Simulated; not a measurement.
BrH3O3Sn, SMILES `[OH][Sn]([OH])([OH])[Br]`. The species carries charge 0 and has multiplicity 1. Sn: def2 effective core potential.

```csv
atom,x (Å),y (Å),z (Å)
O1,1.243,1.145,0.702
Sn2,0.082,-0.224,-0.039
O3,-1.737,0.187,0.500
O4,0.051,-0.204,-1.974
Br5,0.891,-2.404,0.737
H6,2.067,0.788,1.046
H7,-1.782,0.658,1.337
H8,-0.815,0.054,-2.307
```

**Question.** What are the harmonic wavenumbers in cm⁻¹ at PBE0-D4/def2-TZVP (finite differences of forces, unscaled)? (Best estimate.)

**Answer.** The calculation gave: 78, 109, 143, 154, 166, 177, 187, 227, 273, 638, 653, 663, 865, 874, 893, 3868, 3880, 3881.

**Question.** Is this a minimum?

**Answer.** Yes, all 18 modes are real.

**Question.** Give the ideal-gas thermochemistry at 298.15 K and 1 bar (rigid rotor, harmonic oscillator; point group C1, symmetry number 1).

**Answer.** Zero-point energy 106.1 kJ/mol; H(298) − E = 132.1 kJ/mol; entropy 402.7 J/(mol·K), of which translation 177.7, rotation 121.4, vibration 103.6; G(298) − E = 12.0 kJ/mol. Modes under 100 cm⁻¹ are hindered rotations or soft bends, so the harmonic entropy is rough.

**Question.** Rotational constants (cm⁻¹)?

**Answer.** 0.09698, 0.03495, 0.03411.

Wall-clock times of runs on this molecule (8 atoms): PBE0-D4/def2-TZVP relaxation, 2.4 min; PBE0-D4/def2-TZVP vibrational analysis, 6.4 min. They ran on 4 threads of AMD EPYC. The hosts were shared, so the times are rough. The program was a development build.
